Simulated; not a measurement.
Geometry (Å), basis def2-TZVPP:
```xyz
7

P      1.05372    -0.04560     0.53337
P     -0.95160     0.07206    -0.38133
H      1.62055     0.60298    -0.59472
H      1.23149    -1.35162     0.00683
H     -1.85932    -0.71481     0.33748
H     -1.44212     1.38117    -0.30758
H     -1.08244    -0.31469    -1.72261
```

Output of a run of the program:

```
Functional definition: HF
integrals: 0.08 GiB planned
346 factors; integrals over basis functions are off by at most 1.1e0 eV
396 factors; integrals over basis functions are off by at most 7.0e-1 eV
mean field: 0.29 GiB planned
mean field evaluation 1: about -18615.4307 eV, gradient 1.6e1 eV
mean field evaluation 2: about -18616.5781 eV, gradient 5.4e0 eV
mean field evaluation 4: about -18616.7406 eV, gradient 3.8e-1 eV
mean field evaluation 8: about -18616.7418 eV, gradient 1.0e-6 eV
mean field -18616.74182187 eV, -684.1526430728 hartree, gradient 1.0e-6 eV, S^2 0.000000; 0 other end points of the search recorded, 0 dependent functions left out
10 core orbitals not correlated
reference -18616.74182187 eV, -684.1526430728 hartree; 7, 7 occupied and 137, 137 virtual orbitals, 396 factors
second order -8.42181926 eV of doubles, -0.00000000 eV of singles
Total energy: -18625.16364112 eV, -684.4621392219 hartree
```

Question: Write an input that produces this run.

Answer: One answer among several that fit: 
Input:
```yaml
crystal:
  periodic: [false, false, false]
  atoms:
    - {symbol: P, position_ang: [1.05371992, -0.04559710, 0.53336622]}
    - {symbol: P, position_ang: [-0.95159722, 0.07206098, -0.38132630]}
    - {symbol: H, position_ang: [1.62055299, 0.60298414, -0.59471627]}
    - {symbol: H, position_ang: [1.23148554, -1.35161609, 0.00682918]}
    - {symbol: H, position_ang: [-1.85932400, -0.71480818, 0.33747934]}
    - {symbol: H, position_ang: [-1.44211500, 1.38116975, -0.30757635]}
    - {symbol: H, position_ang: [-1.08243994, -0.31468783, -1.72261470]}
basis:
  gaussian:
    orbitals: def2-TZVPP
    fitting: {mean_field: def2-universal-jkfit, correlation: def2-TZVPP-RIFIT.json}
total_charge: 1
magnetization: {spin_polarized: false}
correlation: {method: mp2, electrons: outside_noble_gas}
```
A basis named .json is the Basis Set Exchange file of that set.
